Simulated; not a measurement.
Reaction (formal exchange of groups at the Si–Br bond): `[SiH3]C[SiH2]Br` + `C#C` → `C#C[SiH2]C[SiH3]` + HBr

Gas-phase electronic energies from the program, PBE0-D4/def2-TZVP geometries. CBS: MP2 limit from def2 TZ/QZ plus the TZ coupled-cluster correction, frozen cores. This one scheme is used for every species. DFT in def2-TZVPP. B3LYP here is the variant with VWN-RPA as its local correlation; programs differ in this. For Br outer-core shells are correlated without core-valence functions, which leaves a few kJ/mol of doubt a bond. Scalar relativity is left out up to krypton. Each species was taken in one conformer, which may not be the lowest.

```json
{"level": "PBE-D4", "ΔE (kJ/mol)": "56.0", "difference from CCSD(T)/CBS": "-5.1"}
{"level": "r2SCAN-D4", "ΔE (kJ/mol)": "58.0", "difference from CCSD(T)/CBS": "-3.1"}
{"level": "PBE0-D4", "ΔE (kJ/mol)": "59.5", "difference from CCSD(T)/CBS": "-1.6"}
{"level": "B3LYP-D4", "ΔE (kJ/mol)": "56.5", "difference from CCSD(T)/CBS": "-4.6"}
{"level": "ωB97X-V", "ΔE (kJ/mol)": "60.1", "difference from CCSD(T)/CBS": "-1.0"}
{"level": "ωB97M-V", "ΔE (kJ/mol)": "61.0", "difference from CCSD(T)/CBS": "-0.1"}
{"level": "B2PLYP", "ΔE (kJ/mol)": "57.4", "difference from CCSD(T)/CBS": "-3.7"}
{"level": "PBE", "ΔE (kJ/mol)": "56.4", "difference from CCSD(T)/CBS": "-4.7"}
{"level": "r2SCAN", "ΔE (kJ/mol)": "58.4", "difference from CCSD(T)/CBS": "-2.7"}
{"level": "PBE0", "ΔE (kJ/mol)": "59.8", "difference from CCSD(T)/CBS": "-1.3"}
{"level": "B3LYP", "ΔE (kJ/mol)": "56.7", "difference from CCSD(T)/CBS": "-4.4"}
{"level": "HF/def2-TZVPP", "ΔE (kJ/mol)": "64.2", "difference from CCSD(T)/CBS": "3.1"}
{"level": "MP2/def2-TZVPP", "ΔE (kJ/mol)": "58.3", "difference from CCSD(T)/CBS": "-2.8"}
{"level": "SCS-MP2/def2-TZVPP", "ΔE (kJ/mol)": "56.4", "difference from CCSD(T)/CBS": "-4.7"}
{"level": "CCSD/def2-TZVPP", "ΔE (kJ/mol)": "56.7", "difference from CCSD(T)/CBS": "-4.4"}
{"level": "CCSD(T)/def2-TZVPP", "ΔE (kJ/mol)": "55.2", "difference from CCSD(T)/CBS": "-5.9"}
{"level": "HF/def2-QZVPP", "ΔE (kJ/mol)": "63.8", "difference from CCSD(T)/CBS": "2.7"}
{"level": "MP2/def2-QZVPP", "ΔE (kJ/mol)": "61.5", "difference from CCSD(T)/CBS": "0.4"}
{"level": "SCS-MP2/def2-QZVPP", "ΔE (kJ/mol)": "59.4", "difference from CCSD(T)/CBS": "-1.7"}
{"level": "HF/CBS(def2)", "ΔE (kJ/mol)": "63.7", "difference from CCSD(T)/CBS": "2.6"}
{"level": "MP2/CBS(def2)", "ΔE (kJ/mol)": "64.1", "difference from CCSD(T)/CBS": "3.0"}
{"level": "CCSD/CBS(def2)", "ΔE (kJ/mol)": "62.5", "difference from CCSD(T)/CBS": "1.4"}
{"level": "CCSD(T)/CBS", "ΔE (kJ/mol)": "61.1", "difference from CCSD(T)/CBS": "0"}
```

Largest T1 diagnostic among the species: 0.013.

In def2-TZVPP, CCSD(T) changes the Hartree–Fock value by −8.9 kJ/mol (the triples alone add −1.4 kJ/mol) and MP2 changes it by −5.9 kJ/mol. From PBE to PBE0 (25 % exact exchange), in def2-TZVPP and without D4, ΔE moves by +3.4 kJ/mol.

CCSD(T)/CBS has its own doubt, a few kJ/mol and more with outer-core shells, so smaller differences from it don't rank the levels.

Wall times of runs on species here (2 to 13 atoms): B97M-V/def2-TZVPP single point (2 runs), 0.85 to 1.4 s each on 2 threads; PBE0-D4/def2-TZVPP single point (4 runs), 0.4 to 4 s each on 2 to 4 threads; r2SCAN-D4/def2-TZVPP single point (4 runs), 0.65 to 6 s each on 2 to 4 threads; wB97M-V/def2-TZVPP single point (4 runs), 1.1 to 15 s each on 2 to 4 threads; PBE0-D4/def2-TZVP relaxation (4 runs), 2.4 to 24 s each on 2 to 4 threads; CCSD(T)/def2-TZVPP single point (4 runs), 0.89 s to 3.7 min each on 2 to 4 threads. They ran on AMD EPYC 7R13 or Arm Neoverse V1 (where recorded). Some hosts were shared, and the program was a development build.
